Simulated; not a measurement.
A geometry optimisation was started from the structure below. WF4, multiplicity 3.

```xyz
5

W      0.0030     0.0053     0.0305
F     -0.0263    -0.0144     2.1555
F      2.1007     0.0215    -0.6846
F     -1.0162     1.7649    -0.7553
F     -1.0612    -1.7774    -0.7461
```
Charge 0, spin multiplicity 3.

The numbers are results of PBE/def2-TZVP with def2 ECPs, unrestricted, not measurements.

After 11 energy evaluations the energy has fallen by 82.3 kcal/mol and the intended bonds are there, in a shape that is four-coordinate with largest angles of 118° and 118°. The end point (C2v): minimum.

Final geometry:
```xyz
5

W      0.0880     0.0003     0.0645
F      0.1524    -0.0100     1.9290
F      1.8859     0.0037    -0.4335
F     -1.0645     1.2436    -0.7744
F     -1.0617    -1.2377    -0.7855
```

No other multiplicity that converged ends lower. At the end point <S²> = 2.00. Spin–orbit coupling is left out, which matters for heavy atoms. Bonds are judged by distance (1.2 times the sum of covalent radii, 1.32 for bridging hydrogen, 1.5 where pieces are held stiffly; atoms across a flat four-ring of two O, N, S or halogen bridges, and doubly bridged s-block atoms, are not joined).

The first relaxation and Hessian took around 2.1 core-minutes (rough).
